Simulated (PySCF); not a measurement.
Cartesian coordinates in Å; atom numbers follow the order of the lines, from 1:
```xyz
17

Ru   -0.0025   -0.0036    0.0033
Si   -0.0125   -0.0109    2.4907
H    -1.3850   -0.2179    3.0562
H     0.4948    1.2775    3.0646
H     0.8501   -1.0986    3.0566
Si    0.0104    0.0167   -2.4838
H    -0.3171   -1.3238   -3.0687
H     1.3426    0.4149   -3.0436
H    -0.9914    0.9812   -3.0443
C     1.9317   -0.0208    0.0175
O     3.0699   -0.0307    0.0209
C    -1.9368    0.0116   -0.0227
O    -3.0750    0.0191   -0.0347
C     0.0145    1.9306    0.0100
O     0.0249    3.0686    0.0184
C    -0.0194   -1.9381    0.0090
O    -0.0277   -3.0763    0.0109
```

All values are calculated (PySCF 2.14): coordinates at the PBE0-D3(BJ)/def2-SVP level, GIAO PBE0/pcSseg-1 (def2-TZVP on Ru) shieldings. scalar relativity only through the core potential, equivalent nuclei averaged, one conformer, isolated molecule.

Shifts are taken against calculated references (same method and geometry level): ¹³C (σref 184.41), ¹H (σref 31.27), ²⁹Si (σref 351.99) against TMS; H2O for ¹⁷O (σref 334.56).

```
            atoms  nucleus  count  δ (ppm)
          Si2/Si6     ²⁹Si      2        ?
  C10/C12/C14/C16      ¹³C      4        ?
  O11/O13/O15/O17      ¹⁷O      4    440.4
H3/H4/H5/H7/H8/H9       ¹H      6     3.80
```

Q: Complete the table.

A: 
- C10/C12/C14/C16: 223.5 ppm, carbon bonded to O, Ru
- Si2/Si6: -88.3 ppm, silicon bonded to Ru, 3 H

Ru is described by an effective core potential, so it has no shielding of its own here; spin–orbit effects on the atoms bonded to it, which can be large, are absent, and the values of these neighbours are rough. Shifts are as computed, not scaled to solution data. Of 1211 compounds with measured shifts, 218 miss one by over three times the rms of a fit or turn the order of signals round; such compounds aren't used in these exercises. Unscaled 17O shifts of doubly bonded oxygen tend to come out too high, by tens of ppm or more. Experimental scales use liquid or dissolved standards, which lie at an offset from isolated H2O (liquid H2O: subtract about 36 ppm).

Time and hardware: the PBE0/pcSseg-1 Ru:def2-TZVP NMR shielding run behind this (17 atoms in its input) took 1.7 min of wall time on one thread of AMD EPYC 7R43, with a peak memory of 1.5 GiB. The host was shared, so the time is rough.
